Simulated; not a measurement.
Exchange energies: the exact (Fock) value of the Kohn-Sham orbitals and density-functional approximations, as 100 (|E| - |E exact|)/|E exact|, negative where the magnitude is too small. Species: C2+ [He] 2s2; At2+ [Hg] 6p3; Sm29+ [Ar] 3d10 4s2 4p3. All-electron calculation, non-relativistic Kohn-Sham, exchange-only B88, spin-polarised, spherical densities, point nucleus. Program: a radial shooting solver on a logarithmic mesh with Libxc functionals. Every spin shell is full or empty, so the densities are truly spherical. Functionals are evaluated on that one density, not self-consistently.

functional            C2+      At2+     Sm29+
exact (hartree)  -4.30470  -379.738  -188.192
LDA                -12.83     -3.73     -5.08
PBE                 -0.95     -0.37     -0.47
PBEsol              -5.27     -1.78     -2.36
revPBE              +0.28     -0.29     -0.29
PW91                -0.61     +0.01     -0.05
PW86                +0.75     -0.44     -0.22
OPTX                0.00     +1.93     +1.23
WC                  -3.01     -0.64     -0.94
AM05               -10.12     -3.55     -4.66
SOGGA               -5.41     -1.79     -2.38
B86b                -0.08     -0.04     -0.03
EV93                +4.64     -0.56     -0.17
TPSS                +0.51     -0.47     -0.33
revTPSS             +0.30     -0.93     -0.97
MS2                 +0.58     -0.70     -0.62

Time and hardware: 3 timed runs behind this took 0.07 to 0.3 s of wall time each, on one thread (processor not recorded).
